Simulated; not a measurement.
Program: an electronic-structure code. Geometries: PBE0-D4/def2-TZVP. ΔE: electronic, gas phase. CCSD(T)/CBS is the MP2 limit (def2-TZVPP, def2-QZVPP) plus CCSD(T) − MP2 in def2-TZVPP, frozen cores. This one scheme is used for every species. Functionals use def2-TZVPP. B3LYP here is the variant with VWN-RPA as its local correlation; programs differ in this. Each species was taken in one conformer, which may not be the lowest.

`CB[SiH2]N` + H₂O → `CB[SiH2]O` + NH₃  (formal hydrolysis of the Si–N bond)

```csv
level,ΔE (kJ/mol)
BLYP-D4,-43.1
B3LYP-D4,-42.7
r2SCAN0-D4,-41.9
PBE-QIDH,-40.0
revPBE,-41.4
r2SCANh,-43.2
r2SCAN0,-42.3
HF/def2-QZVPP,-47.0
```

(1) What does CCSD(T)/CBS give? (Estimate.)

Largest T1 diagnostic among the species: 0.011.

Answers

(1) The program gave: -39.3 kJ/mol. The listed levels differ from it by -3.8, -3.4, -2.6, -0.7, -2.1, -3.9, -3.0, -7.7 kJ/mol.

Leaving LDA and LC-ωPBE aside and taking each functional with its dispersion term where it has one, the values, not all of them listed here, spread over 7.9 kJ/mol, from B97M-V to revPBE-D4. In def2-TZVPP, CCSD(T) changes the Hartree–Fock value by +5.5 kJ/mol (the triples alone add +0.4 kJ/mol) and MP2 changes it by +6.2 kJ/mol.

CCSD(T)/CBS has its own doubt, a few kJ/mol and more with outer-core shells, so smaller differences from it don't rank the levels.

Wall times of runs on species here (3 to 12 atoms): BLYP-D4/def2-TZVPP single point (4 runs), 0.2 to 2.8 s each; B3LYP-D4/def2-TZVPP single point (4 runs), 0.25 to 7 s each; B97M-V/def2-TZVPP single point (4 runs), 0.55 to 14 s each; CCSD(T)/def2-TZVPP single point (4 runs), 0.3 s to 9.4 min each. They ran on 2 threads of AMD EPYC 7R13 or Arm Neoverse V2 (where recorded). Some hosts were shared, and the program was a development build.
